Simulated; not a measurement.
`C=COCC` + `O[SiH2][SeH]` → `C=C[Se][SiH2]O` + ethanol  (substitution at a C–O bond)

Isolated molecules relaxed with PBE0-D4/def2-TZVP; ΔE leaves out vibrations. CCSD(T)/CBS is the MP2 limit (def2-TZVPP, def2-QZVPP) plus CCSD(T) − MP2 in def2-TZVPP, frozen cores. DFT in def2-TZVPP. For Se outer-core shells are correlated without core-valence functions, which leaves a few kJ/mol of doubt a bond. Scalar relativity is left out up to krypton. One conformer a species, not always the lowest.

```json
{"level": "PBE0-D4", "ΔE (kJ/mol)": "1.6"}
{"level": "ωB97X-V", "ΔE (kJ/mol)": "5.6"}
{"level": "B2PLYP", "ΔE (kJ/mol)": "2.3"}
{"level": "MP2/def2-TZVPP", "ΔE (kJ/mol)": "-9.1"}
{"level": "SCS-MP2/def2-TZVPP", "ΔE (kJ/mol)": "-6.0"}
{"level": "HF/def2-QZVPP", "ΔE (kJ/mol)": "13.2"}
{"level": "HF/CBS(def2)", "ΔE (kJ/mol)": "13.3"}
{"level": "MP2/CBS(def2)", "ΔE (kJ/mol)": "-9.9"}
```

Problem. What does CCSD(T)/CBS give? (Estimate.)

Solution. The calculation gave: -4.2 kJ/mol. The listed levels differ from it by 5.8, 9.8, 6.5, -4.9, -1.8, 17.4, 17.5, -5.7 kJ/mol.

Largest T1 diagnostic among the species: 0.012.

The D4 term adds −6.1 kJ/mol with B3LYP and −3.2 kJ/mol with PBE0; it sums over pairs of atoms, weighted by their polarisabilities, and B3LYP, whose exchange is more repulsive, gets the larger term. In def2-TZVPP, CCSD(T) changes the Hartree–Fock value by −16.2 kJ/mol (the triples alone add −2.0 kJ/mol) and MP2 changes it by −21.8 kJ/mol.

B3LYP here is the variant with VWN-RPA as its local correlation; programs differ in this.

CCSD(T)/CBS has its own doubt, a few kJ/mol and more with outer-core shells, so smaller differences from it don't rank the levels.

Wall-clock times of runs on species here (7 to 13 atoms): PBE0-D4/def2-TZVPP single point (4 runs), 2.2 to 3.3 s each; PBE0-D4/def2-TZVP relaxation (4 runs), 14 to 47 s each; MP2/def2-QZVPP single point (4 runs), 15 to 27 s each; CCSD(T)/def2-TZVPP single point (4 runs), 30 s to 4 min each. They ran on 2 to 4 threads of Arm Neoverse V1 or Arm Neoverse V2 (where recorded). Some hosts were shared with other jobs. The program was a development build.
